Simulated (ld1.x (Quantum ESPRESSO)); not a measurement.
**Configuration tests for einsteinium (Es) (TM)**

```
Element                 : einsteinium (Es)
Generator               : ld1.x (Quantum ESPRESSO) 7.5
Type                    : norm-conserving Troullier–Martins (Kleinman–Bylander form)
Functional              : BP86
Relativity              : scalar-relativistic
Frozen core             : [Xe] 4f14
Valence charge          : 31
Reference configuration : 5d10 5f11 6s2 6p6 6d0 7s1.75 7p0.25
Partial waves           : 6p (bound): rc 2.60 bohr; 5d (bound): rc 0.75 bohr; 5f (bound): rc 1.40 bohr; 6s (bound): rc 1.90 bohr
Local potential         : the s channel
Core correction         : a·sin(br)/r model core inside 0.35 bohr
```

Occupied shells without a wave of their own: 7p, 7s. They enter only through the test configuration that unscreens the potential, and ld1.x also counts them in the model core charge.

Energies are relative to the spin-unpolarised reference configuration 5d10 5f11 6s2 6p6 6d0 7s1.75 7p0.25; without spin polarisation the order of configurations can differ from experiment.

ld1.x takes every shell without a wave as core, so the model core holds the 7p, 7s electrons as well and exchange and correlation see them twice. This cancels in the reference configuration, but the file is broken for other ones, and its errors say nothing about a proper core correction.

```tsv
valence configuration	charge	ΔE all-electron (eV)	error AE − PS (meV)
5d10 5f11 6s2 6p6 6d0 7s2 7p0	0	-0.820	+174
5d10 5f11 6s2 6p6 6d0 7s1 7p0	+1	6.033	-928
5d10 5f11 6s2 6p6 6d0 7s0 7p0	+2	18.546	-3033
5d10 5f11 6s2 6p6 6d1 7s1 7p0	0	2.587	-617
5d10 5f11 6s2 6p6 6d0 7s0 7p2	0	6.264	-1729
5d9 5f11 6s2 6p6 6d0 7s2 7p0	+1	137.961	+257
5d10 5f10 6s2 6p6 6d1 7s1 7p0	+1	12.483	-1062
```

Levels in the configuration 5d10 5f11 6s2 6p6 6d0 7s2 7p0:

```tsv
level	all-electron (eV)	pseudo (eV)
5d	-131.590	-131.497
5f	-4.638	-4.558
6s	-58.293	-58.216
6p	-24.647	-24.579
7s	-4.177	-4.893
```

These tests converged, but a pseudo level misses the all-electron one widely, so the file describes the atom poorly there or has found another state: 5d10 5f11 6s2 6p6 6d0 7s0 7p0: empty 7s by 2.8 eV.

The potential misses its own reference levels by up to 0.8 eV.

The run behind this took 2.8 s on one thread (processor not recorded).
